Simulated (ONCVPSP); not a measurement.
Cutoff test, Er, ONCV

```json
{
 "Element": "Er (Z = 68)",
 "Generator": "ONCVPSP 4.0.1",
 "Type": "optimised norm-conserving Vanderbilt (ONCV)",
 "Functional": "PBE",
 "Relativity": "scalar-relativistic",
 "Frozen core": "[Kr] 4d10 5s2",
 "Valence charge": "20",
 "Reference configuration": "4f12 5p6 6s1.5 6p0.5",
 "Partial waves": "6s: rc 3.60 bohr, ncon 4, nbas 7, qcut 2.2 1/bohr, 2 projectors, debl 2.8 Ha; 5p+6p: rc 2.72 bohr, ncon 4, nbas 7, qcut 6.2 1/bohr, 2 projectors; d scattering state at 0.36 Ha: rc 3.80 bohr, ncon 4, nbas 9, qcut 2.9 1/bohr, 2 projectors, debl 2.4 Ha; 4f: rc 0.90 bohr, ncon 4, nbas 9, qcut 16.9 1/bohr, local",
 "Local potential": "the f channel",
 "Core correction": "none"
}
```

In the d channel the program set the typed energies aside and used -0.054, 2.346 Ha.

Problem. For each optimised wave give the share of its norm inside rc, the residual kinetic energy above qcut (Ha) and the cutoffs (Ha) for errors of 10, 1, 0.1 and 0.01 mHa per electron.

Solution.

```tsv
wave	norm inside rc	residual KE	10 mHa	1 mHa	0.1 mHa	0.01 mHa
6s	0.454	1.7e-04	1.1	1.9	3.1	8.3
s projector 2	0.167	3.2e-01	10.9	13.4	16.0	22.5
5p	0.972	5.2e-09	6.7	9.0	11.1	12.9
6p	0.043	3.3e-09	3.8	6.2	8.4	10.3
d projector 1	0.666	6.1e-04	3.1	4.1	14.2	21.9
d projector 2	0.214	1.5e-01	10.9	25.6	31.3	44.1
4f	0.679	4.0e-04	119.8	135.0	402.6	not reached
```

The occupied waves need 135 Ha and 403 Ha for 1 and 0.1 mHa. Note: ghosts flagged at negative energy: s at -817.2 eV, s at -124.9 eV, p at -324.4 eV, d at -228.2 eV; GHOST(+) flagged for s at 79.9 eV, d at 199.1 eV. A true bound ghost makes a file unfit for plane-wave use. Tests left out (the all-electron energies of this program are off by 10 to 40 meV for near-neutral 4f atoms).

Timing: the ONCVPSP run behind this took 7.4 s on one thread (processor not recorded).
